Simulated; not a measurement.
A set of 12 reactions (substitution), with CCSD(T)/CBS values in kJ/mol:

| reaction | ΔE |
| --- | --- |
| `CC1(N)OCO1` + H–F → `CC1(F)OCO1` + NH₃ | 0.3 |
| `O=C[CH2][ZnH]` + HCl → `O=CCCl` + `[ZnH2]` | 80.6 |
| `C=[CH][Al]([CH3])[CH3]` + `NC=[Se]` → `CNC=[Se]` + `C=[CH][AlH][CH3]` | 57.4 |
| `CCN(C)C` + `O[Si]1(F)CO1` → `CO[Si]1(F)CO1` + `CN(C)C` | 63.6 |
| `CC(=N)O` + HBr → `N=C(O)Br` + CH₄ | 54.3 |
| `BCC[SiH2]C` + HI → `BCCI` + `C[SiH3]` | 23.5 |
| `F[C@H]1O[C@@H]1Cl` + HCl → `Cl[C@H]1O[C@@H]1Cl` + H–F | -6.9 |
| `CC(F)C=[Se]` + `OC(F)F` → `CC(F)OC(F)F` + `C=[Se]` | 27.8 |
| `CC(=O)CC(C)=O` + `[OH][GeH3]` → `CC(=O)[O][GeH3]` + `CC(C)=O` | -58.8 |
| `SC[SiH2]S` + H₂Se → `S[SiH2]C[SeH]` + H₂S | -4.6 |
| `CCCI` + `CC(=N)S` → `C/N=C(\C)S` + `CCI` | 32.6 |
| `NC(=O)[SiH2]Cl` + CH₃NH₂ → `CNC(=O)[SiH2]Cl` + NH₃ | -25.6 |

Program: an electronic-structure code. Geometries: PBE0-D4/def2-TZVP. ΔE: electronic, gas phase. CCSD(T)/CBS adds triple-zeta CCSD(T) − MP2 to the extrapolated MP2 energy (def2 sets, frozen cores). This one scheme is used for every species. Functionals use def2-TZVPP. B3LYP here is the variant with VWN-RPA as its local correlation; programs differ in this. def2 core potentials past Kr. For Br, Ge, I, Se outer-core shells are correlated without core-valence functions, which leaves a few kJ/mol of doubt a bond. Scalar relativity is left out up to krypton. One conformer a species, not always the lowest.

Question: Give the mean, mean absolute and largest difference (level minus CCSD(T)/CBS, kJ/mol) for: PBE-D4, r2SCAN-D4, B3LYP-D4, ωB97X-V, ωB97M-V, B2PLYP, PBE, PBE0, B3LYP, HF/def2-TZVPP, CCSD/def2-TZVPP, CCSD(T)/def2-TZVPP, MP2/def2-QZVPP, MP2/CBS(def2). (Estimate.)

Answer: the program gave:
```
             level  mean  mean absolute  largest
            PBE-D4  -1.2            4.7    -13.0
         r2SCAN-D4  -0.8            5.2    -12.7
          B3LYP-D4  -2.2            5.1    -11.0
           ωB97X-V  -1.9            6.3     13.3
           ωB97M-V  -0.5            5.2     11.1
            B2PLYP  -2.1            4.3     -9.5
               PBE  -1.7            5.6    -12.4
              PBE0  -0.4            4.9     -9.9
             B3LYP  -2.9            7.0    -15.7
     HF/def2-TZVPP  -3.8           12.3     26.2
   CCSD/def2-TZVPP  -0.3            3.7     10.0
CCSD(T)/def2-TZVPP  -0.7            2.4      6.6
    MP2/def2-QZVPP   0.6            4.1      8.5
     MP2/CBS(def2)   0.9            4.7    -11.0
```

The largest T1 diagnostic in the set is 0.017, for `NC=[Se]` (customary mark 0.02).

CCSD(T)/CBS is a level of theory with its own doubt, and the functionals carry their triple-zeta basis error, so these figures describe this set and don't rank the functionals.

Wall-clock times of runs on species here (2 to 16 atoms): PBE-D4/def2-TZVPP single point (45 runs), 0.2 to 9.5 s each on 2 to 4 threads, plus one NVIDIA H100 GPU for 3 of the runs; B97M-V/def2-TZVPP single point (30 runs), 0.45 to 20 s each on 2 to 4 threads; wB97M-V/def2-TZVPP single point (45 runs), 0.55 to 28 s each on 2 to 4 threads, plus one NVIDIA H100 GPU for 3 of the runs; PBE0-D4/def2-TZVP vibrational analysis (30 runs), 1.2 s to 3.3 min each on 2 to 4 threads, plus one NVIDIA H100 GPU for one of the runs. They ran on various AMD EPYC, Arm Neoverse and Intel Xeon processors (where recorded). Some hosts and some GPUs were shared, and the program was a development build.
